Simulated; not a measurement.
A geometry optimisation was started from the structure below. Al(Me)H (intended: SMILES [CH3][AlH]), positions of Al1 and C2 exchanged.

```xyz
6

Al     0.3697     0.4635     0.2509
C     -0.3394    -1.3675    -0.1706
H      0.1932     0.7435     1.2968
H     -0.0750     1.2557    -0.3663
H      1.4555     0.5133     0.0941
H     -1.6039    -1.6085    -1.1050
```
Charge 0, spin multiplicity 2.

The numbers are results of PBE/def2-TZVP, unrestricted, not measurements.

After 21 energy evaluations the energy has fallen by 375.4 kcal/mol and it rearranges, SMILES [CH2][AlH2]. Against the start: No longer counted as bonds: Al1–H3 (1.10 → 2.71 Å). Newly counted as bonds: C2–H3 (2.63 → 1.10 Å), C2–H6 (1.59 → 1.10 Å). The end point (C2v): minimum.

Final geometry:
```xyz
6

Al     0.5418     0.6827    -0.2708
C     -0.6080    -0.7658     0.3038
H     -0.3229    -1.5195     1.0477
H      0.0104     1.7168    -1.3644
H      2.0024     0.8191     0.3581
H     -1.6236    -0.9334    -0.0746
```

Another start of this set ends 19.5 kcal/mol lower at this level (the intended structure, SMILES [CH3][AlH]; Cs). At the end point <S²> = 0.75. Bonds are judged by distance (1.2 times the sum of covalent radii, 1.32 for bridging hydrogen, 1.5 where pieces are held stiffly; atoms across a flat four-ring of two O, N, S or halogen bridges, and doubly bridged s-block atoms, are not joined).
